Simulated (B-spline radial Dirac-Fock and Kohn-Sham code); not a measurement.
**Auger decay of the 3s hole in Ac³⁺**

System: Ac³⁺ in the configuration [Xe] 4f14 5d10 6s2 6p6, inside a Watson sphere of charge -3 and radius 2 Å (a model of the Madelung potential; inside it an electron's potential energy is raised by 21.6 eV).

The computed values come from a B-spline atomic structure program: a relativistic independent-particle model: LDA orbitals of the hole state, radiative multipoles to third order, Auger rates from the Coulomb interaction with a continuum orbital, Dirac-Fock energies. Kinetic energies are configuration averages from the vacuum level; the two-hole energies are estimated from single-hole states.

```
transition  kinetic energy (eV)  width (meV)  share (%)
   M1-M2O1                31.21          302        1.6
   M1-M2O2                92.95          297        1.6
   M1-M3N3                103.0          954        5.0
   M1-M2O3                136.9          371        1.9
   M1-M2O5                237.4          260        1.4
   M1-M4N1                302.2          522        2.7
   M1-M3N4                350.2          247        1.3
   M1-M3N5                387.0          537        2.8
   M1-M5N1                452.9          717        3.7
   M1-M3N6                714.7         4080       21.3
   M1-M3N7                724.6         4980       26.0
   M1-M3O2                832.7          233        1.2
   M1-M5N4               1050.7          259        1.4
   M1-M5N5               1088.4          353        1.8
   M1-M5N6               1415.9          233        1.2
   M1-M5N7               1426.5          354        1.8
```

Coster-Kronig rates are the weakest part of this model and often come out 1.5 to 2.5 times too large. The listed channels hold 77 % of the non-radiative rate. Summed by principal shells, of 19.1 eV in all: MMN 76.1 %, MMO 14.0 %, MNN 6.3 %, MMP 1.8 %, MNO 1.5 %.
